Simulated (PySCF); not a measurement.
## Spinor energies of Po²⁺ (polonium, charge +2)

Start: [Xe] 4f14 5d10 6s2 6p2; 6p1/2 filled at m_j = -1/2, +1/2. Calculated with PySCF 2.14 in x2c-QZVPPall-2c: generalised Hartree-Fock with the X2C-1e Hamiltonian and a Gaussian nucleus; one run each with spin-orbit coupling (SO) switched off, then screened by Boettger's factors.

```csv
spinor shell,electrons,"ε, spin-free (eV)","ε, screened SO (eV)",weight of nominal j (screened SO),"rms radius, screened SO (bohr)"
1s1/2,2,-93664.3,-93618.5,1.000,0.0175
2s1/2,2,-17083.7,-17068.6,1.000,0.0706
2p1/2,2,-14599.5,-16383.8,1.000,0.0596
2p3/2,4,-14599.5,-13921.9,1.000,0.0681
3s1/2,2,-4235.9,-4230.4,1.000,0.180
3p1/2,2,-3518.2,-3921.5,1.000,0.172
3p3/2,4,-3518.2,-3360.6,1.000,0.189
3d3/2,4,-2793.4,-2861.6,1.000,0.165
3d5/2,6,-2793.4,-2743.2,1.000,0.170
4s1/2,2,-1040.3,-1037.8,1.000,0.393
4p1/2,2,-801.16,-901.78,1.000,0.396
4p3/2,4,-801.16,-760.51,1.000,0.431
4d3/2,4,-524.59,-539.31,1.000,0.437
4d5/2,6,-524.59,-512.22,1.000,0.448
4f5/2,6,-219.88,-221.86,1.000,0.463
5s1/2,2,-215.59,-214.25,1.000,0.866
5p1/2,2,-144.90,-164.31,1.000,0.921
5p3/2,4,-144.90,-135.94,1.000,1.01
5d3/2,4,-61.009,-62.386,1.000,1.23
5d5/2,6,-61.009,-58.359,1.000,1.26
6s1/2,2,-38.211,-37.733,1.000,2.14
6p1/2,2,-25.869,-26.813,1.000,2.49
```

(1) Where does 4f7/2 lie, and what is the 4f spin-orbit splitting (screened SO)?

| quantity | spin-free | screened SO |
| --- | --- | --- |
| E (hartree) | -22174.35097 | -22219.38898 |
| M_J | 0 | 0 |
| ⟨J²⟩ | 2.008 | 0.000 |
| ⟨L²⟩ | 2.004 | 1.529 |
| ⟨S²⟩ | 2.003 | 1.529 |

Breit and QED terms are absent; they matter most for the inner s and p1/2 levels.

Densities and radii are taken from the X2C orbitals without a picture-change correction, which distorts them close to the nucleus.

Without spin-orbit coupling the j labels of p, d and f shells carry no meaning; the spin-free column gives the mean over the occupied spinors of each nl shell.

Results:

(1) At -215.60 eV, 6.257 eV above 4f5/2.

Of two timed runs behind this, the shorter took 15 s of wall time and the longer 36 s, on 4 threads of Arm Neoverse V1. The hosts were shared with other jobs. Work shared with other runs, such as the integrals, isn't counted.
